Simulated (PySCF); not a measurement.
H3ClSi, singlet, geometry from GFN2-xTB.

Input for PySCF:
```python
from pyscf import gto, scf, dft

mol = gto.Mole()
mol.atom = '''
    Si   -0.962314   -0.037805   -0.060638
    Cl    1.042309    0.040948    0.065679
    H    -1.315510   -1.027484   -1.071920
    H    -1.446118    1.284492   -0.440594
    H    -1.485214   -0.423847    1.244907
'''
mol.basis = 'cc-pv(d+d)z'
mol.charge = 0
mol.spin = 0
mol.verbose = 4
mol.max_memory = 1800
mol.build()

mf = dft.RKS(mol)
mf.xc = 'pbe'
mf = mf.density_fit(auxbasis='def2-universal-jkfit')
mf.kernel()
```

Question: What does this run give for the HOMO energy, Mulliken (on the basis functions themselves) charges in atom order, dipole moment, HOMO-LUMO gap, nuclear repulsion energy, number of basis functions?

Answer: 
| Item | Result |
|---|---|
| HOMO energy | -7.54 eV |
| Mulliken (on the basis functions themselves) charges in atom order | Si1 0.28, Cl2 -0.18, H3 -0.03, H4 -0.03, H5 -0.03 |
| dipole moment | 1.13 D |
| HOMO-LUMO gap | 6.95 eV |
| nuclear repulsion energy | 88.1002 Eh |
| number of basis functions | 61 |
